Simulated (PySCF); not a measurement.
Bonds: Al1-C2, Al1-C3, Al1-N4, Al1-N10, N4-C5, N4-C6, N4-Al7, Al7-C8, Al7-C9, Al7-N10, N10-C11, N10-C12. C2 carries H13, H14, H15; C3 carries H16, H17, H18; C5 carries H19, H20, H21; C6 carries H22, H23, H24; C8 carries H25, H26, H27; C9 carries H28, H29, H30; C11 carries H31, H32, H33; C12 carries H34, H35, H36.

Geometry: PBE0-D3(BJ)/def2-SVP; GIAO absolute shieldings from PySCF 2.14, gas phase, non-relativistic, averaged over equivalent atoms.

At PBE0/pcSseg-1 (pcSseg-2 on Al) (376 basis functions):
```csv
atoms,σ (ppm)
Al1/Al7,390.6
C5/C6/C11/C12,142.2
C2/C3/C8/C9,198.1
N4/N10,234.0
H19/H20/H21/H22/H23/H24/H31/H32/H33/H34/H35/H36,28.99
H13/H14/H15/H16/H17/H18/H25/H26/H27/H28/H29/H30,31.99
```

Task: Predict the values at B3LYP/pcSseg-1 (pcSseg-2 on Al) on the same geometry.

Result: 
```
                                          atoms  σ at B3LYP/pcSseg-1 (pcSseg-2 on Al)  change
                                        Al1/Al7                                 382.4    -8.2
                                  C5/C6/C11/C12                                 136.3    -5.9
                                    C2/C3/C8/C9                                 193.5    -4.6
                                         N4/N10                                 226.8    -7.2
H19/H20/H21/H22/H23/H24/H31/H32/H33/H34/H35/H36                                 29.09   +0.10
H13/H14/H15/H16/H17/H18/H25/H26/H27/H28/H29/H30                                 32.12   +0.13
```

The largest change is at Al1/Al7 (aluminium bonded to 2 C, 2 N). Cost: 376 basis functions.

Wall times with 36 atoms in the input: B3LYP/pcSseg-1 Al:pcSseg-2 NMR shielding, 1.7 min; PBE0/pcSseg-1 Al:pcSseg-2 NMR shielding, 2.1 min. They ran on 2 threads of AMD EPYC 7R43. The times give a sense of scale, and aren't a controlled comparison. The hosts were shared with other jobs, which can slow a run.
